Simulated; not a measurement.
Q: Excited configurations of Sg2+: one electron is placed in a higher orbital outside [Rn] 5f14 6d3. The ground configuration is [Rn] 5f14 6d3 7s1. Calculated with a radial shooting solver on a logarithmic mesh with Libxc functionals: Dirac Kohn-Sham, BLYP, spin-unpolarised, spherical densities, finite nucleus; open shells are shared between the two j in proportion to 2j + 1; Fermi nuclear charge, rms radius 5.97 fm (estimated from 0.836 A^(1/3) + 0.57 fm). Excitation = E - E(ground); binding = E(ion) - E, where the ion is the core of charge +3; n* = 3/sqrt(2 binding) in atomic units, and the quantum defect is n - n*. Eigenvalue and <r> are those of j = l + 1/2.

outer orbital  excitation (eV)  binding (eV)     n*  quantum defect  eigenvalue (eV)  <r> (bohr)
6f                      17.471         8.303  3.840           2.160           -6.286       5.236
7p                       8.230        17.544  2.642           4.358          -13.399       3.685
7d                      15.681        10.093  3.483           3.517           -8.079       5.360

Estimate the row for 7f.

A: excitation (eV) 20.191; binding (eV) 5.583; n* 4.683; quantum defect 2.317; eigenvalue (eV) -4.536; <r> (bohr) 9.249. The Delta-SCF ionisation energy is 25.774 eV (NIST Atomic Spectra Database: 25.8 eV, semi-empirical). Self-interaction in the functional shifts the binding energies and quantum defects, so they are the method's values and not measured ones. Spin polarisation and multiplet splitting are left out, so open shells lie too high by an amount that depends on their filling. Sharing an open shell by 2j + 1 raises it above the true ground level by a part of the spin-orbit splitting, which enters the differences from NIST.

Beside tabulated values, note that spin-unpolarised runs miss the spin-polarisation part of the exchange energy of open shells.

Run times: 6 timed runs behind this took 0.22 to 0.28 s of wall time each (median 0.23 s), on one thread (processor not recorded).
